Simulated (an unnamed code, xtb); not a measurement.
One start relaxed at several levels (xtb for GFN2-xTB, else the unnamed code in def2-TZVP; the unnamed code runs restricted): H6O3Si2 (intended: SMILES O[Si](O)(O)[SiH3]), H11 moved onto O3.

```xyz
11

O      1.4310     0.5795     1.1027
Si     0.0984    -0.1989     0.3517
O      0.6348    -1.6494    -0.3938
O     -1.0902    -0.5652     1.5356
Si    -0.7769     1.1568    -1.1953
H      1.0420     1.3789     1.5390
H     -0.1768    -2.0339    -0.8112
H     -1.8260    -0.9945     1.0305
H     -1.2297     2.3997    -0.5535
H      0.2446     1.4674    -2.2061
H      1.6489    -1.5404    -0.3994
```
Charge 0, spin multiplicity 1.

Bonds are judged by distance (1.2 times the sum of covalent radii, 1.32 for bridging hydrogen, 1.5 where pieces are held stiffly; atoms across a flat four-ring of two O, N, S or halogen bridges, and doubly bridged s-block atoms, are not joined).

```
level                      first stationary point  lowering from it (kcal/mol)                                                            final structure  point group  O–Si bonds (Å)  Si–Si bonds (Å)   O–H bonds (Å)  lowest mode (cm⁻¹)  rough cost (core-s, shared machine)
------------  -----------------------------------  ---------------------------  -------------------------------------------------------------------------  -----------  --------------  ---------------  --------------  ------------------  -----------------------------------
GFN2-xTB      minimum of the loosely bound pieces                          0.0  complex of H4O2Si2 + H2O (closest contact O···H 1.9 Å), O.O[Si](O)=[SiH2]           C1  1.636 to 1.645            2.225  0.950 to 0.965                  37                                    -
PBE                                       minimum                          0.0              lost Si–H; formed O–H (bonds: 4 H–O, 2 H–Si, 3 O–Si, 1 Si–Si)           C1  1.655 to 2.021            2.317  0.970 to 0.996                  81                                  500
B3LYP (VWN5)                              minimum                          0.0              lost Si–H; formed O–H (bonds: 4 H–O, 2 H–Si, 3 O–Si, 1 Si–Si)           C1  1.642 to 1.999            2.323  0.961 to 0.979                  72                                 1000
```

GFN2-xTB: Another start of this set ends 72.5 kcal/mol lower at this level (H2O3Si + H4Si, closest contact Si···H 2.98 Å; C1).
GFN2-xTB: Distances between the pieces and their soft modes are only loosely converged.
PBE: Another start of this set ends 54.2 kcal/mol lower at this level (the intended structure, SMILES O[Si](O)(O)[SiH3]; C1).
B3LYP (VWN5): Another start of this set ends 61.7 kcal/mol lower at this level (the intended structure, SMILES O[Si](O)(O)[SiH3]; C1).
